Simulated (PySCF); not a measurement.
NICS in isomers of C7H9N.

Definitions: NICS(0) = −σiso at the ring centroid; NICS(1) = −σiso and NICS(1)zz = −σzz at ±1 Å along the ring normal z. Level: GIAO PBE0/pcSseg-1 (PySCF, non-relativistic, gas phase) on the GFN2-xTB geometries, one conformer each. Atom numbers follow the mapped SMILES.

Problem. Order these rings by mean NICS(1)zz, lowest (most negative) first (ppm).
A. ring C3–C6–C7–C8 in `[CH3:1][NH:2][C@:3]12[CH:4]=[CH:5][C@H:6]1[CH:7]=[CH:8]2`
B. ring C3–C4–C5–C6–C7–C8 in `[NH2:1][CH2:2][c:3]1[cH:4][cH:5][cH:6][cH:7][cH:8]1`
C. ring C2–C3–C4–C5–C6–C8 in `[CH3:1][c:2]1[cH:3][cH:4][cH:5][c:6]([NH2:7])[cH:8]1`
D. ring C2–C3–C4–C5–C6–C7 in `[CH3:1][c:2]1[cH:3][cH:4][cH:5][cH:6][c:7]1[NH2:8]`
E. ring C4–C5–C6–C7–C8 in `[N:1]#[C:2][CH:3]=[C:4]1[CH2:5][CH2:6][CH2:7][CH2:8]1`

Solution. B (-28.9), D (-25.8), C (-24.2), E (-3.5), A (0.9).

```
               SMILES                                                    ring  NICS(0)  NICS(1)  NICS(1)zz  HOMA  rms pucker (Å)  ring atoms with four or more neighbours
           NCc1ccccc1        6-membered carbocycle; formal bonds all aromatic     -8.6    -11.4      -28.9  1.00            0.00                                        0
           Cc1ccccc1N        6-membered carbocycle; formal bonds all aromatic     -8.7    -10.6      -25.8  0.98            0.00                                        0
         Cc1cccc(N)c1        6-membered carbocycle; formal bonds all aromatic     -8.2    -10.1      -24.2  0.99            0.00                                        0
         N#CC=C1CCCC1          5-membered carbocycle; formal bonds all single     -2.8     -3.6       -3.5     –            0.17                                        4
CN[C@]12C=C[C@H]1C=C2  4-membered carbocycle; formal bonds 1 double, 3 single     -0.1     -0.9        0.9     –            0.00                                        2
```

NICS(0) gives another order. The isotropic NICS(1) gives the same order. HOMA uses Krygowski's 1993 parameters; it is left out where a ring has a four-coordinate atom, a triple bond, no multiple bond or a kind of bond without parameters. NICS(1) and NICS(1)zz are means over the two faces.

Time and hardware: 5 timed runs behind this (PBE0/pcSseg-1 NMR shielding; inputs of 17 atoms) needed 21 to 35 s of wall time each (median 27 s), on one thread (processor not recorded).
